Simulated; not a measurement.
Coulomb parameter of the 5f shell of the plutonium ion Pu2+ in the model configuration [Rn] 5f5 7s1, as a second difference U = [E(n + 1) + E(n - 1) - 2 E(n)] / (1)^2 with all orbitals relaxed. "Bare": the charge of the atom changes with n. "Screened": the 7s shell takes up the change at fixed total charge, which measures U(5f,5f) + U(7s,7s) - 2 U(5f,7s). Calculated with a radial shooting solver on a logarithmic mesh with Libxc functionals: scalar-relativistic Kohn-Sham, PBEsol, spin-unpolarised, spherical densities, finite nucleus; Fermi nuclear charge, rms radius 5.8948 fm.

case         configuration  E - E(n) (eV)
start         [Rn] 5f5 7s1          0.000
bare +1       [Rn] 5f6 7s1        -14.061
bare -1       [Rn] 5f4 7s1         27.136
screened +1       [Rn] 5f6         -2.429
screened -1   [Rn] 5f4 7s2          6.009

U(bare) = 13.075 eV, U(screened by 7s) = 3.580 eV, against the Slater integral F0(5f,5f) = 19.031 eV with frozen orbitals.

Time and hardware: 5 timed runs behind this took 0.17 to 0.18 s of wall time each (median 0.17 s), on one thread (processor not recorded).
